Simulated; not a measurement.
Results of a calculation; reference values are marked as such.
The astatine ion At67+, 18 electrons, occupied as [Ar]. Code: a radial shooting solver on a logarithmic mesh with Libxc functionals. Model: Dirac Kohn-Sham, BLYP, spin-unpolarised, spherical densities, finite nucleus; Fermi nuclear charge, rms radius 5.5391 fm.

Normalised radial functions P(r) = r R(r) (large component), r in bohr:

r	2p1/2	2p3/2	3p1/2
0.00156	0.1996	0.0387	0.1103
0.001745	0.2241	0.0476	0.1239
0.001936	0.2500	0.0575	0.1381
0.002165	0.2815	0.0704	0.1556
0.002403	0.3149	0.0850	0.1740
0.002666	0.3527	0.1024	0.1948
0.002982	0.3991	0.1251	0.2203
0.003309	0.4482	0.1504	0.2473
0.003701	0.5084	0.1830	0.2804
0.004107	0.5721	0.2193	0.3153
0.004593	0.6501	0.2658	0.3580
0.005097	0.7325	0.3172	0.4030
0.005701	0.8331	0.3827	0.4576
0.006326	0.9386	0.4544	0.5148
0.007075	1.0667	0.5450	0.5837
0.007851	1.2001	0.6430	0.6551
0.008781	1.3604	0.7655	0.7402
0.009744	1.5254	0.8963	0.8269
0.01081	1.7062	1.0450	0.9207
0.01209	1.9184	1.2262	1.0290
0.01342	2.1309	1.4147	1.1351
0.01501	2.3742	1.6393	1.2530
0.01665	2.6107	1.8670	1.3631
0.01863	2.8721	2.1303	1.4779
0.02067	3.1152	2.3877	1.5758
0.02312	3.3693	2.6729	1.6647
0.02565	3.5890	2.9376	1.7239
0.02869	3.7967	3.2121	1.7524
0.03184	3.9511	3.4458	1.7360
0.03533	4.0571	3.6465	1.6681
0.03951	4.1046	3.8110	1.5266
0.04384	4.0772	3.9021	1.3232
0.04904	3.9631	3.9205	1.0203
0.05441	3.7761	3.8543	0.6608
0.06086	3.4912	3.6888	0.1956
0.06753	3.1583	3.4495	-0.2951
0.07554	2.7435	3.1095	-0.8617
0.08382	2.3269	2.7338	-1.3924
0.09375	1.8708	2.2893	-1.9272
0.104	1.4649	1.8655	-2.3493
0.1164	1.0703	1.4267	-2.6810
0.1291	0.7592	1.0587	-2.8447
0.1433	0.5093	0.7453	-2.8536
0.1602	0.3091	0.4783	-2.6934
0.1778	0.1809	0.2961	-2.4099
0.1989	0.0933	0.1629	-2.0040
0.2207	0.0461	0.0861	-1.5844
0.2468	0.0194	0.0391	-1.1425
0.2739	0.0078	0.0170	-0.7827
0.3063	0.0026	0.0061	-0.4771
0.3399	0.0008	0.0021	-0.2754
0.3802	0.0002	0.0006	-0.1371
0.4218	0.0000	0.0001	-0.0645
0.4718	0.0000	0.0000	-0.0253
0.5236	0.0000	0.0000	-0.0093

2p1/2: eigenvalue -22077 eV, 0 radial nodes, <r> = 0.0515 bohr, 90 % of the charge inside 0.0863 bohr. 2p3/2: eigenvalue -19436.0 eV, 0 radial nodes, <r> = 0.0606 bohr, 90 % of the charge inside 0.0981 bohr. 3p1/2: eigenvalue -8667.8 eV, 1 radial node at r = 0.0635 bohr, <r> = 0.145 bohr, 90 % of the charge inside 0.218 bohr.

Timing: the run behind this took 0.05 s on one thread (processor not recorded).
